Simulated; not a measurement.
An input meant for SnBr₂⁻ (charge -1, doublet; scaled by 0.92).

```yaml
crystal:
  periodic: [false, false, false]
  atoms:
    - {symbol: Sn, position_ang: [0.993479, 0.379667, -0.122033]}
    - {symbol: Br, position_ang: [-0.116091, -0.606820, 1.861794]}
    - {symbol: D, position_ang: [-0.877398, 0.227163, -1.739761]}
basis:
  gaussian: {orbitals: def2-TZVP}
total_charge: -1
magnetization: {spin_polarized: true, initial_magnetization: 1}
hamiltonian: {xc: {name: PBE}, dispersion: d4}
scf: {lower_state_search: off}
output: {forces: true}
```

```sh
$ dft run in.yaml --threads 4 --pin off --events-out ev --progress --plain --max-ram 3916MiB
```

Question: Predict how the program answers.

Answer: The program refused the input. An element symbol is wrong.
```
Error: YAML parse error: error: line 6 column 16: `D` is not an element symbol (H … Og, case-exact)
 --> <input>:6:16
4 |     - {symbol: Sn, position_ang: [0.993479, 0.379667, -0.122033]}
5 |     - {symbol: Br, position_ang: [-0.116091, -0.606820, 1.861794]}
6 |     - {symbol: D, position_ang: [-0.877398, 0.227163, -1.739761]}
7 | basis:
8 |   gaussian: {orbitals: def2-TZVP}
```

The run behind this (3 atoms in its input) lasted 0.05 s of wall time on 4 threads of Arm Neoverse V2. The host was shared, and the program was a development build.
